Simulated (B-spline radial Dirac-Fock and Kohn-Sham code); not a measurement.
**Db⁹¹⁺: scattering cross sections and density moments**

System: dubnium as Db⁹¹⁺, configuration [Ne] 3s2 3p2 (predicted ground configuration).

Input file task.json (cfg lists n, l and occupation; rrms is the nuclear radius in fm):

```json
{"items": [{
  "Z": 105,
  "q": 91,
  "cfg": [[1, 0, 2], [2, 0, 2], [2, 1, 6], [3, 0, 2], [3, 1, 2]],
  "A": 268,
  "rrms": 5.9599,
  "do": ["scatter"],
  "s": [0.0, 0.05, 0.1, 0.15, 0.2, 0.25, 0.3, 0.35, 0.4, 0.45, 0.5, 0.6, 0.7, 0.8, 0.9, 1.0, 1.1, 1.2, 1.4, 1.6, 1.8, 2.0, 2.5, 3.0, 3.5, 4.0, 5.0, 6.0],
  "pz": [0, 0.1, 0.14, 0.19, 0.26, 0.36, 0.5, 0.69, 0.96, 1.3, 1.8, 2.5, 3.5, 4.8, 6.6, 9.1, 13.0, 17.0, 24.0, 33.0, 46.0],
  "hv_scatter": [5000, 8047.8, 17479.3, 20000, 30000, 100000, 200000, 500000]
}]}
```

Launch: `python xray_run.py task.json out`

The computed values come from a radial B-spline solver: Dirac-Fock densities.

* Sum of ⟨r⟩: 0.8292 bohr
* Sum of ⟨r²⟩: 0.08016 bohr²
* Sum of ⟨1/r⟩: 653.08 per bohr
* Langevin diamagnetic susceptibility: -0.0635 × 10⁻⁶ cm³/mol
* Lamb shielding (α²/3)Σ⟨1/r⟩: 11590 ppm

Coherent scattering is the Thomson cross section weighted by f₀², without anomalous dispersion; incoherent scattering is Klein-Nishina weighted by S. The Lamb formula is the non-relativistic shielding expression. Electron correlation is left out. A dash stands where the photon energy is too low for the impulse approximation behind that column.

```
hν (keV)  coherent (b)  incoherent (b)  incoherent per electron (b)
       5         129.5               –                            –
  8.0478         128.1               –                            –
 17.4793         120.3               –                            –
      20         117.6               –                            –
      30         104.9               –                            –
     100         41.95           3.019                        0.216
     200         16.63           3.690                        0.264
     500         3.865           3.425                        0.245
```
